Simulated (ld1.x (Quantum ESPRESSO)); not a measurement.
**Cutoff test, Pu, RRKJ**

| Quantity | Value |
| --- | --- |
| Element | Pu (Z = 94) |
| Generator | ld1.x (Quantum ESPRESSO) 7.5 |
| Type | norm-conserving RRKJ (Kleinman–Bylander form) |
| Functional | PBE |
| Relativity | scalar-relativistic |
| Frozen core | [Xe] 4f14 5d10 |
| Valence charge | 16 |
| Reference configuration | 5f6 6s2 6p6 6d0 7s2 7p0 |
| Partial waves | 6s (bound): rc 2.00 bohr; 6p (bound): rc 2.35 bohr; 6d (bound, empty): rc 3.35 bohr; 5f (bound): rc 1.65 bohr |
| Local potential | all-electron potential smoothed inside 1.90 bohr (lloc = -1) |
| Core correction | Bessel-smoothed model core inside 1.25 bohr |
| rho0 | 0.005 |

Occupied shells without a wave of their own: 7s. They enter only through the test configuration that unscreens the potential, and ld1.x also counts them in the model core charge.

The pseudo-atom Hamiltonian at the reference potential is diagonalised in spherical Bessel functions j_l(qr) that vanish at 20 bohr, with q² up to the cutoff. All-electron valence levels (Ry): 6s -3.6025, 7s -0.2831, 6p -1.6449, 7p -0.0707, 6d -0.0967, 5f -0.1449.

Q: How do the lowest levels (Ry) of each channel move with the cutoff, and are there ghosts?

A:

| cutoff (Ry) | s #1 | s #2 | s #3 | p #1 | p #2 | d #1 | f #1 | f #2 | Σ f·Δε (mRy) |
| --- | --- | --- | --- | --- | --- | --- | --- | --- | --- |
| 8 | -3.3178 | -0.2876 | -0.0002 | -1.6218 | -0.0707 | -0.0938 | 0.0946 | 0.2039 | 2166.6 |
| 18 | -3.5727 | -0.2953 | -0.0010 | -1.6390 | -0.0723 | -0.0967 | 0.0945 | 0.2033 | 1538.1 |
| 35 | -3.6012 | -0.2968 | -0.0013 | -1.6449 | -0.0724 | -0.0967 | 0.0943 | 0.1988 | 1441.1 |
| 50 | -3.6024 | -0.2980 | -0.0016 | -1.6449 | -0.0724 | -0.0967 | -0.0197 | 0.0955 | 752.2 |
| 80 | -3.6025 | -0.2980 | -0.0016 | -1.6450 | -0.0724 | -0.0967 | -0.1447 | 0.0951 | 1.7 |
| 120 | -3.6025 | -0.2980 | -0.0016 | -1.6450 | -0.0724 | -0.0967 | -0.1450 | 0.0951 | 0.1 |
| 400 | -3.6025 | -0.2980 | -0.0016 | -1.6450 | -0.0724 | -0.0967 | -0.1450 | 0.0951 | 0.0 |

Result: no extra level below or beside the all-electron valence levels (s, p, d, f tested); 10 mRy is reached at 80 Ry and 1 mRy at 100 Ry.

ld1.x takes every shell without a wave as core, so the model core holds the 7s electrons as well and exchange and correlation see them twice. This cancels in the reference configuration, but the file is broken for other ones, and its errors say nothing about a proper core correction. Its largest configuration-test error is -1812 meV.

Timing: the calculation behind this took 4.6 s of wall time on one thread (processor not recorded).
